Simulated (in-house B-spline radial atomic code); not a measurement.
Orbital energies and mean radii along the 8-electron series, configuration [He] 2s2 2p4. The effective charge is n√(-2ε), a non-relativistic measure. Computed with an all-electron radial atomic-structure program (B-spline basis): Dirac-Hartree-Fock, average of the configuration, finite nuclei.

| ion | Z | energy of 2p1/2 (Eh) | mean radius of 2p1/2 (bohr) | energy of 2p3/2 (Eh) | mean radius of 2p3/2 (bohr) | energy of 1s1/2 (Eh) | mean radius of 1s1/2 (bohr) | effective charge of 2p1/2 |
| --- | --- | --- | --- | --- | --- | --- | --- | --- |
| Th82+ | 90 | -1051.3 | 0.046302 | -918.31 | 0.055636 | -4406.1 | 0.014073 | 91.708 |
| Pa83+ | 91 | -1080.99 | 0.045481 | -940.61 | 0.054947 | -4522.74 | 0.013848 | 92.994 |
| U84+ | 92 | -1111.33 | 0.044673 | -963.2 | 0.054273 | -4641.26 | 0.013628 | 94.29 |
| Np85+ | 93 | -1142.34 | 0.043878 | -986.07 | 0.053614 | -4762.57 | 0.01341 | 95.597 |
| Pu86+ | 94 | -1174.03 | 0.043096 | -1009.23 | 0.052968 | -4885.74 | 0.013197 | 96.914 |
| Am87+ | 95 | -1206.44 | 0.042326 | -1032.69 | 0.052336 | -5011.61 | 0.012987 | 98.242 |
| Cm88+ | 96 | -1239.57 | 0.041566 | -1056.43 | 0.051718 | -5140.23 | 0.012778 | 99.582 |
| Bk89+ | 97 | -1273.46 | 0.040818 | -1080.46 | 0.051111 | -5271.22 | 0.012574 | 100.93 |
| Cf90+ | 98 | -1308.13 | 0.04008 | -1104.79 | 0.050517 | -5404.74 | 0.012373 | 102.3 |

Question: How does the screening of 2p1/2 change?

Answer: Z less the effective charge goes from -1.71 at Z = 90 to -4.30 at Z = 98; as the effective charge is taken from the energy by the non-relativistic formula, relativistic binding enters this too.

Time and hardware: 9 timed runs behind this took 0.22 to 0.68 s of wall time each (median 0.34 s), on one thread (processor not recorded).
